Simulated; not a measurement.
C2H10Si2, closed shell: at the start structure of a reaction step.

in.yaml

```yaml
crystal:
  periodic: [false, false, false]
  atoms:
    - {symbol: Si, position_ang: [-0.571443, 0.221130, 1.056446]}
    - {symbol: C, position_ang: [0.170885, -1.332207, 0.293295]}
    - {symbol: C, position_ang: [1.459244, -1.078888, -0.482910]}
    - {symbol: H, position_ang: [1.297230, -0.393151, -1.318606]}
    - {symbol: H, position_ang: [0.398157, 0.827096, 2.015078]}
    - {symbol: H, position_ang: [-1.808843, -0.116366, 1.817144]}
    - {symbol: Si, position_ang: [-1.108245, 1.818993, -0.569848]}
    - {symbol: H, position_ang: [0.346845, -2.049131, 1.102429]}
    - {symbol: H, position_ang: [-0.584907, -1.787250, -0.355670]}
    - {symbol: H, position_ang: [1.867552, -2.005284, -0.894421]}
    - {symbol: H, position_ang: [2.228569, -0.635603, 0.154682]}
    - {symbol: H, position_ang: [0.107203, 2.271996, -1.301651]}
    - {symbol: H, position_ang: [-2.055967, 1.247102, -1.567190]}
    - {symbol: H, position_ang: [-1.746379, 3.011564, 0.051322]}
basis:
  gaussian: {orbitals: def2-TZVPP}
hamiltonian: {xc: {name: wB97M-V}}
```

Command:

```bash
dft run in.yaml --threads 8 --pin off --events-out ev --progress --plain --max-ram 19148MiB
```

The run's output:

```
Functional definition: wB97M-V
  name "wB97M-V"
  cite "Mardirossian & Head-Gordon, J. Chem. Phys. 144, 214110 (2016) doi:10.1063/1.4952647"
  cite "Becke, J. Chem. Phys. 107, 8554 (1997) doi:10.1063/1.475007"
  cite "Vydrov & Van Voorhis, J. Chem. Phys. 133, 244103 (2010) doi:10.1063/1.3521275"
  # Of w^i u^j: cxij and so on, Table III.
  parameter omega = 0.3/bohr
  parameter cx = 0.15
  parameter cx01 = 1.007
  parameter cx10 = 0.259
  parameter css00 = 0.443
  parameter css04 = -1.437
  parameter css10 = -4.535
  parameter css20 = -3.390
  parameter css43 = 4.278
  parameter cos00 = 1.000
  parameter cos10 = 1.358
  parameter cos20 = 2.924
  parameter cos21 = -8.812
  parameter cos60 = -1.390
  parameter cos61 = 9.142
  parameter b = 6.0
  parameter c = 0.01
  gx(w, u) = 1 - cx + cx01*u + cx10*w
  gss(w, u) = css00 + css04*u^4 + css10*w + css20*w^2 + css43*w^4*u^3
  gos(w, u) = cos00 + cos10*w + (cos20 + cos21*u)*w^2 + (cos60 + cos61*u)*w^6
  exchange = spin_sum(e_x_unif_sr(omega)*gx(b97_w, b97_u_x)) + cx*exact_x_sr(omega) + exact_x_lr(omega)
  correlation = spin_sum(e_c_pw_mod_same_spin*gss(b97_w, b97_u_same))
      + integral(e_c_pw_mod_opposite_spin*gos(b97_w_opposite, b97_u_opposite)) + vv10(b, c)
1532 factors; their error is unknown
392 factors; integrals over basis functions are off by at most 1.2e-5 eV
mean field evaluation 1: about -17986.5744 eV, gradient 4.2e1 eV
mean field evaluation 2: about -17987.9614 eV, gradient 3.4e1 eV
mean field evaluation 4: about -17990.6292 eV, gradient 7.9e-1 eV
mean field evaluation 8: about -17990.6347 eV, gradient 4.8e-1 eV
mean field evaluation 16: about -17990.6350 eV, gradient 3.2e-5 eV
mean field -17990.63496818 eV, -661.1436405903 hartree, gradient 3.2e-5 eV, S^2 0.000000; 0 other end points of the search recorded, 0 dependent functions left out
reference -17990.63503014 eV, -661.1436428673 hartree; 25, 25 occupied and 261, 261 virtual orbitals, 1532 factors
Total energy: -17990.63503014 eV, -661.1436428673 hartree
```

The lines “mean field evaluation” count trial sets of orbitals through the whole run, from several starts and some on an approximate energy, so they need not fall steadily or lie above the final value.

The run took 3.1 s on 8 CPU threads of an Intel Xeon Platinum 8488C (shared host), with 0.86 GiB of host memory at its peak.
